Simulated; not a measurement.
The californium ion Cf2+, 96 electrons, occupied as [Rn] 5f10 (the NIST ground configuration). Method: scalar-relativistic Kohn-Sham, LDA (Slater exchange, VWN5 correlation), spin-polarised, spherical densities, point nucleus; open shells are filled with parallel spins first (spin-orbit coupling, left out, can overturn this in heavy ions); computed with a radial shooting solver on a logarithmic mesh with Libxc functionals.

Normalised radial functions P(r) = r R(r), r in bohr:

| r | 5f up | 5f down |
|---|---|---|
| 0.0006878 | 0.0000 | 0.0000 |
| 0.0009173 | 0.0000 | 0.0000 |
| 0.001233 | 0.0000 | 0.0000 |
| 0.001658 | 0.0000 | 0.0000 |
| 0.002211 | 0.0000 | 0.0000 |
| 0.002973 | 0.0000 | 0.0000 |
| 0.003998 | 0.0000 | 0.0000 |
| 0.005375 | 0.0000 | 0.0000 |
| 0.007168 | 0.0001 | 0.0001 |
| 0.009638 | 0.0002 | 0.0002 |
| 0.01296 | 0.0005 | 0.0005 |
| 0.01728 | 0.0014 | 0.0013 |
| 0.02324 | 0.0037 | 0.0037 |
| 0.03124 | 0.0099 | 0.0098 |
| 0.04167 | 0.0242 | 0.0240 |
| 0.05602 | 0.0568 | 0.0562 |
| 0.07531 | 0.1215 | 0.1202 |
| 0.1013 | 0.2311 | 0.2286 |
| 0.1351 | 0.3729 | 0.3688 |
| 0.1816 | 0.4971 | 0.4915 |
| 0.2441 | 0.4855 | 0.4798 |
| 0.3256 | 0.2434 | 0.2400 |
| 0.4378 | -0.2225 | -0.2212 |
| 0.5886 | -0.7131 | -0.7057 |
| 0.785 | -0.9754 | -0.9633 |
| 1.055 | -0.9394 | -0.9287 |
| 1.419 | -0.7073 | -0.7065 |
| 1.908 | -0.4400 | -0.4509 |
| 2.544 | -0.2332 | -0.2496 |
| 3.421 | -0.0973 | -0.1112 |
| 4.599 | -0.0296 | -0.0371 |

5f up: eigenvalue -19.498 eV, 1 radial node at r = 0.384 bohr, <r> = 1.17 bohr, 90 % of the charge inside 1.89 bohr. 5f down: eigenvalue -17.411 eV, 1 radial node at r = 0.384 bohr, <r> = 1.20 bohr, 90 % of the charge inside 1.96 bohr.

Run time: the calculation behind this took 0.5 s on one thread (processor not recorded).
